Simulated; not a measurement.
Values are calculated unless marked as measured or tabulated.
Species: Ac IV. Configuration: [Rn]. Code: a radial shooting solver on a logarithmic mesh with Libxc functionals. Model: Dirac Kohn-Sham, PBE, spin-unpolarised, spherical densities, finite nucleus; Fermi nuclear charge, rms radius 5.6697 fm.

X-ray form factor f0, the Fourier transform of the density (f0(0) = 86):

sin(theta)/lambda (1/angstrom)  f0 (electrons)
0.05                                    85.061
0.1                                     82.463
0.15                                    78.748
0.2                                     74.538
0.25                                    70.321
0.3                                     66.367
0.4                                     59.477
0.5                                     53.658
0.6                                     48.573
0.8                                     40.224
1                                       33.900
1.25                                    27.794
1.5                                     23.018
2                                       16.899

Run time: the calculation behind this needed 0.25 s (wall time) on one thread (processor not recorded).
